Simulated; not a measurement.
Reactions of `[BH2][Al]1[CH2][CH]1C`.

Isolated molecules relaxed with PBE0-D4/def2-TZVP; ΔE leaves out vibrations. CCSD(T)/CBS adds triple-zeta CCSD(T) − MP2 to the extrapolated MP2 energy (def2 sets, frozen cores). Elements past krypton have def2 core potentials. For I outer-core shells are correlated without core-valence functions, which leaves a few kJ/mol of doubt a bond. Each species was taken in one conformer, which may not be the lowest. Close contacts that the SMILES don't draw, and that count in the energies: I···B 2.47 Å in `BC(Cl)I`.

(1) Order these by ΔE at CCSD(T)/CBS, lowest first. (Best estimate.)
A. `[BH2][Al]1[CH2][CH]1C` + `CCO` → `BOCC` + `C[CH]1[CH2][AlH]1`
B. `[BH2][Al]1[CH2][CH]1C` + `CS[SiH2]O` → `BO[SiH2]SC` + `C[CH]1[CH2][AlH]1`
C. `[BH2][Al]1[CH2][CH]1C` + `[SiH3]S` → `BS[SiH3]` + `C[CH]1[CH2][AlH]1`
D. `[BH2][Al]1[CH2][CH]1C` + `ClCI` → `BC(Cl)I` + `C[CH]1[CH2][AlH]1`

Largest T1 diagnostic: 0.020, for `[BH2][Al]1[CH2][CH]1C`.

Answers

(1) A (-158.9 kJ/mol), B (-141.1 kJ/mol), C (-100.7 kJ/mol), D (-45.5 kJ/mol).

Wall-clock times of runs on species here (5 to 13 atoms): PBE0-D4/def2-TZVP relaxation (10 runs), 7.5 to 66 s each; PBE0-D4/def2-TZVP vibrational analysis (8 runs), 19 s to 3.4 min each. They ran on 2 to 4 threads of various Arm Neoverse processors (where recorded). Some hosts were shared, so the times are rough. The program was a development build.
